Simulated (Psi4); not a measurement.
Here is a job for Psi4.
```
memory 2 GB

molecule mol {
0 3
  S     0.000000    0.000000    0.000000
}

set basis def2-svp
set reference uks

energy('m06-2x')
print_variables()
```

Question: What does this run give for the <S^2>, number of basis functions, total energy, dipole moment?

Answer: 
| Quantity | Value |
|---|---|
| <S^2> | 2.002 |
| number of basis functions | 18 |
| total energy | -397.9612 Eh |
| dipole moment | 0.00 D |

These values belong to the state on which the SCF converged, which isn't shown to be the lowest.
